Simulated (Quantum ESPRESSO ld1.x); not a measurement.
Input file for ld1.x (Quantum ESPRESSO 7.5):

```
 &input
    zed=90.0,
    iswitch=1,
    rel=2,
    dft='PW',
    config='[Rn] 5f1 6d1 7s0 7p0',
    rel_dist='average',
    verbosity='high',
    lsmall=.true.,
    prefix='ld1',
    max_out_wfc=37,
    file_charge='ld1.rho',
 /
```

Command: `OMP_NUM_THREADS=1 ld1.x < ld1.in > ld1.out`

Output (excerpt):

```
     Program LD1 v.7.5 starts

     --------------------------- All-electron run ----------------------------

     dirac relativistic calculation

     atomic number is 90.00
     dft =PW   lsd =0 sic =0 latt =0  beta=0.20 tr2=1.0E-14
     Exchange-correlation= PW
                           (   1   4   0   0   0   0   0)
     mesh =2139 r(mesh) =  99.90206 a.u. xmin = -8.00 dx = 0.00800
     1 Ry =  13.60569312 eV, c = 137.03599908

     n l j   nl                  e(Ry)          e(Ha)          e(eV)
     Spin orbit split results
     1 0 0.5 1S 1( 2.00)   -8066.033509633   -4033.016754817-109743.9766519
     2 0 0.5 2S 1( 2.00)   -1494.652563032    -747.326281516 -20335.7840981
     2 1 0.5 2P 1( 2.00)   -1440.333352691    -720.166676345 -19596.7335915
     2 1 1.5 2P 1( 4.00)   -1188.131119324    -594.065559662 -16165.3473994
     3 0 0.5 3S 1( 2.00)    -374.932572297    -187.466286149  -5101.2175205
     3 1 0.5 3P 1( 2.00)    -350.268300537    -175.134150269  -4765.6430078
     3 1 1.5 3P 1( 4.00)    -292.510487017    -146.255243508  -3979.8079216
     4 0 0.5 4S 1( 2.00)     -94.636572150     -47.318286075  -1287.5961589
     4 1 0.5 4P 1( 2.00)     -83.616660980     -41.808330490  -1137.6626293
     4 1 1.5 4P 1( 4.00)     -68.712514806     -34.356257403   -934.8813902
     3 2 1.5 3D 1( 4.00)    -253.108265085    -126.554132542  -3443.7133816
     3 2 2.5 3D 1( 6.00)    -241.253567173    -120.626783586  -3282.4219998
     5 0 0.5 5S 1( 2.00)     -21.345598156     -10.672799078   -290.4216580
     5 1 0.5 5P 1( 2.00)     -17.145620442      -8.572810221   -233.2780501
     5 1 1.5 5P 1( 4.00)     -13.714124758      -6.857062379   -186.5901729
     4 2 1.5 4D 1( 4.00)     -51.058244875     -25.529122438   -694.6828112
     4 2 2.5 4D 1( 6.00)     -48.302651152     -24.151325576   -657.1910486
     6 0 0.5 6S 1( 2.00)      -4.115637009      -2.057818504    -55.9960941
     5 2 1.5 5D 1( 4.00)      -7.590717419      -3.795358709   -103.2769718
     5 2 2.5 5D 1( 6.00)      -7.089715510      -3.544857755    -96.4604936
     4 3 2.5 4F 1( 6.00)     -25.119155261     -12.559577631   -341.7635180
     4 3 3.5 4F 1( 8.00)     -24.416648985     -12.208324492   -332.2054332
     6 1 0.5 6P 1( 2.00)      -2.925314507      -1.462657254    -39.8009315
     6 1 1.5 6P 1( 4.00)      -2.364998594      -1.182499297    -32.1774451
     5 3 2.5 5F 1( 0.43)      -1.039804262      -0.519902131    -14.1472577
     5 3 3.5 5F 1( 0.57)      -0.995550685      -0.497775343    -13.5451571
     6 2 1.5 6D 1( 0.40)      -1.050024164      -0.525012082    -14.2863066
     6 2 2.5 6D 1( 0.60)      -1.005829278      -0.502914639    -13.6850045
     7 0 0.5 7S 1( 0.00)      -1.068115508      -0.534057754    -14.5324518
     7 1 0.5 7P 1( 0.00)      -0.795736118      -0.397868059    -10.8265414
     7 1 1.5 7P 1( 0.00)      -0.703572221      -0.351786111     -9.5725877
     Averaged results
     1 0     1S 1( 2.00)   -8066.033509633   -4033.016754817-109743.9766519
     2 0     2S 1( 2.00)   -1494.652563032    -747.326281516 -20335.7840981
     2 1     2P 1( 6.00)   -1272.198530446    -636.099265223 -17309.1427968
     3 0     3S 1( 2.00)    -374.932572297    -187.466286149  -5101.2175205
     3 1     3P 1( 6.00)    -311.763091523    -155.881545762  -4241.7529503
     4 0     4S 1( 2.00)     -94.636572150     -47.318286075  -1287.5961589
     4 1     4P 1( 6.00)     -73.680563531     -36.840281765  -1002.4751365
     3 2     3D 1(10.00)    -245.995446338    -122.997723169  -3346.9385525
     5 0     5S 1( 2.00)     -21.345598156     -10.672799078   -290.4216580
     5 1     5P 1( 6.00)     -14.857956653      -7.428978326   -202.1527986
     4 2     4D 1(10.00)     -49.404888641     -24.702444321   -672.1877536
     6 0     6S 1( 2.00)      -4.115637009      -2.057818504    -55.9960941
     5 2     5D 1(10.00)      -7.290116273      -3.645058137    -99.1870848
     4 3     4F 1(14.00)     -24.717723103     -12.358861552   -336.3017552
     6 1     6P 1( 6.00)      -2.551770565      -1.275885283    -34.7186072
     5 3     5F 1( 1.00)      -1.014516504      -0.507258252    -13.8032002
     6 2     6D 1( 1.00)      -1.023507233      -0.511753616    -13.9255253
     7 0     7S 1( 0.00)      -1.068115508      -0.534057754    -14.5324518
     7 1     7P 1( 0.00)      -0.734293520      -0.367146760     -9.9905723

     final scf error:  7.9E-15 reached in  30 iterations

     Etot =  -53044.700839 Ry,  -26522.350419 Ha, -721709.921414 eV

     Ekin =   64321.748134 Ry,   32160.874067 Ha,  875141.966243 eV
     Encl = -136275.288590 Ry,  -68137.644295 Ha,-1854119.756797 eV
     Eh   =   19800.512536 Ry,    9900.256268 Ha,  269399.697240 eV
     Exc  =    -891.672919 Ry,    -445.836459 Ha,  -12131.828101 eV
```

Run on one thread of a shared host, so times are rough (Intel(R) Xeon(R) Processor @ 2.60GHz): 0.82 s of CPU time, 0.85 s wall, 30 iterations on 2139 mesh points.
